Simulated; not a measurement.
# Molecular dynamics of NaTh18

Input:

```yaml
crystal:
  lattice:
    - [15.24, 0.0, 0.0]
    - [0.0, 7.184205, 0.0]
    - [0.0, 0.0, 15.592102]
  atoms:
    - { symbol: Th, position: [0.0, 0.0, 0.064135] }
    - { symbol: Th, position: [0.3333333, 0.0, 0.064135] }
    - { symbol: Th, position: [0.6666667, 0.0, 0.064135] }
    - { symbol: Th, position: [0.0, 0.5, 0.064135] }
    - { symbol: Th, position: [0.3333333, 0.5, 0.064135] }
    - { symbol: Th, position: [0.6666667, 0.5, 0.064135] }
    - { symbol: Th, position: [0.16542961, 0.24846153, 0.17082307] }
    - { symbol: Th, position: [0.50925279, 0.24920788, 0.17989326] }
    - { symbol: Th, position: [0.82804595, 0.24907289, 0.16917477] }
    - { symbol: Th, position: [0.16177557, 0.7656912, 0.18215342] }
    - { symbol: Th, position: [0.50477139, 0.76213514, 0.16503788] }
    - { symbol: Th, position: [0.83337888, 0.76224069, 0.16590601] }
    - { symbol: Th, position: [-0.01487002, 0.0152395, 0.28448465] }
    - { symbol: Th, position: [0.33676919, 0.00833324, 0.28191726] }
    - { symbol: Th, position: [0.68397799, 0.00035551, 0.28416246] }
    - { symbol: Th, position: [-0.00623865, 0.51089669, 0.27585107] }
    - { symbol: Th, position: [0.33709584, 0.51830568, 0.27669392] }
    - { symbol: Th, position: [0.66959864, 0.52560917, 0.2787303] }
    - { symbol: Na, position: [0.16484096, 0.75483135, 0.41747771] }
basis:
  ecutwfc: 150.0
kpoints:
  mp_grid: { grid: [1, 2, 1] }
hamiltonian:
  xc: pbe
scf:
  occupations: { method: fermi_dirac, width: 0.05 }
  lower_state_search: "off"
  max_iter: 67
md:
  timestep: 2
  n_steps: 200
  ensemble: nve
  temperature: 2400.0
  initial_velocities: maxwell_boltzmann
  seed: 61273
  constraints: [{ sites: [0, 1, 2, 3, 4, 5] }]
```

Launched with:

```bash
$ dft run input.yaml --threads 4 --pin off --max-ram 10240MiB --backend cpu --events-out ev --progress --plain --runs-dir out
```

It starts from a partly relaxed structure (largest force component 0.07 eV/Å).

Output, in part (step lines):

```
md step     0: t =     0.00 fs  T =  2400.0 K  F+E_penalty+E_count = -239561.15828225 eV  E_kin = 4.032912 eV  conserved = -239557.12537028 eV  (12 SCF iters)
md step     1: t =     2.00 fs  T =  2392.3 K  F+E_penalty+E_count = -239561.14528464 eV  E_kin = 4.019952 eV  conserved = -239557.12533305 eV  (9 SCF iters)
md step     2: t =     4.00 fs  T =  2382.5 K  F+E_penalty+E_count = -239561.12881020 eV  E_kin = 4.003493 eV  conserved = -239557.12531749 eV  (9 SCF iters)
md step     3: t =     6.00 fs  T =  2370.7 K  F+E_penalty+E_count = -239561.10906992 eV  E_kin = 3.983740 eV  conserved = -239557.12533003 eV  (9 SCF iters)
md step     4: t =     8.00 fs  T =  2356.9 K  F+E_penalty+E_count = -239561.08593364 eV  E_kin = 3.960561 eV  conserved = -239557.12537263 eV  (9 SCF iters)
md step     5: t =    10.00 fs  T =  2340.8 K  F+E_penalty+E_count = -239561.05892018 eV  E_kin = 3.933481 eV  conserved = -239557.12543880 eV  (5 SCF iters)
md step     6: t =    12.00 fs  T =  2322.0 K  F+E_penalty+E_count = -239561.02734335 eV  E_kin = 3.901861 eV  conserved = -239557.12548244 eV  (4 SCF iters)
md step     7: t =    14.00 fs  T =  2300.1 K  F+E_penalty+E_count = -239560.99065917 eV  E_kin = 3.865119 eV  conserved = -239557.12554035 eV  (5 SCF iters)
[... lines left out ...]
md step   199: t =   398.00 fs  T =  1374.5 K  F+E_penalty+E_count = -239559.43484595 eV  E_kin = 2.309688 eV  conserved = -239557.12515784 eV  (3 SCF iters)
md step   200: t =   400.00 fs  T =  1350.9 K  F+E_penalty+E_count = -239559.39514478 eV  E_kin = 2.270002 eV  conserved = -239557.12514236 eV  (8 SCF iters)
```

The steps, from the saved trajectory:

| time (fs) | T (K) | potential energy less start (eV) | conserved less start (meV/atom) |
| --- | --- | --- | --- |
| 0 | 2400 | 0.000 | 0.00 |
| 12 | 2322 | 0.131 | -0.01 |
| 24 | 2137 | 0.442 | -0.01 |
| 36 | 1858 | 0.910 | 0.01 |
| 48 | 1569 | 1.397 | 0.02 |
| 60 | 1351 | 1.764 | 0.03 |
| 72 | 1263 | 1.911 | 0.02 |
| 84 | 1266 | 1.905 | 0.01 |
| 96 | 1299 | 1.850 | 0.01 |
| 108 | 1341 | 1.780 | 0.01 |
| 120 | 1359 | 1.749 | 0.01 |
| 132 | 1356 | 1.754 | 0.01 |
| 144 | 1337 | 1.787 | 0.01 |
| 156 | 1314 | 1.824 | 0.01 |
| 168 | 1303 | 1.843 | 0.01 |
| 180 | 1304 | 1.841 | 0.01 |
| 192 | 1313 | 1.827 | 0.01 |
| 204 | 1324 | 1.808 | 0.01 |
| 216 | 1333 | 1.793 | 0.01 |
| 228 | 1335 | 1.791 | 0.01 |
| 240 | 1330 | 1.798 | 0.01 |
| 252 | 1331 | 1.797 | 0.02 |
| 264 | 1344 | 1.775 | 0.01 |
| 276 | 1360 | 1.748 | 0.01 |
| 288 | 1377 | 1.719 | 0.02 |
| 300 | 1410 | 1.664 | 0.02 |
| 312 | 1456 | 1.587 | 0.01 |
| 324 | 1502 | 1.509 | 0.01 |
| 336 | 1547 | 1.434 | 0.01 |
| 348 | 1583 | 1.373 | 0.01 |
| 360 | 1595 | 1.353 | 0.01 |
| 372 | 1576 | 1.385 | 0.01 |
| 384 | 1514 | 1.489 | 0.00 |
| 396 | 1398 | 1.685 | 0.01 |

The run went to its last step. The conserved energy stayed within 0.031 meV per atom of its start (net change 0.012 meV per atom), so the integration is sound. A run of 0.4 ps of so small a system gives no equilibrium averages. The plane-wave cutoff is below what these datasets need, so energies and pressures aren't converged. Limits of this set-up: coarse k mesh, thin slab, slab without dipole correction, a typed lattice constant that wasn't relaxed here.

Mean squared displacements from the first frame to the last: Th 0.48 Å², Na 1.41 Å².

Last frame:

```xyz
19
Lattice="15.2400 0.0000 0.0000 0.0000 7.1842 0.0000 0.0000 0.0000 15.5921" Properties=species:S:1:pos:R:3
Th 0.000 0.000 1.000
Th 5.080 0.000 1.000
Th 10.160 0.000 1.000
Th 0.000 3.592 1.000
Th 5.080 3.592 1.000
Th 10.160 3.592 1.000
Th 1.919 1.800 2.967
Th 7.763 2.031 3.059
Th 12.599 1.848 2.587
Th 2.095 5.524 3.293
Th 8.453 5.914 3.548
Th 12.377 5.178 2.912
Th -0.797 -0.589 4.988
Th 4.816 0.776 4.674
Th 10.996 0.375 5.025
Th -0.791 2.770 5.083
Th 5.294 4.307 4.726
Th 10.363 3.497 5.116
Na 1.854 4.498 6.852
```

Time of the run: 3.7 min on 4 threads of Intel(R) Xeon(R) Platinum 8488C (Sapphire Rapids) (shared host), peak memory 1 GiB.
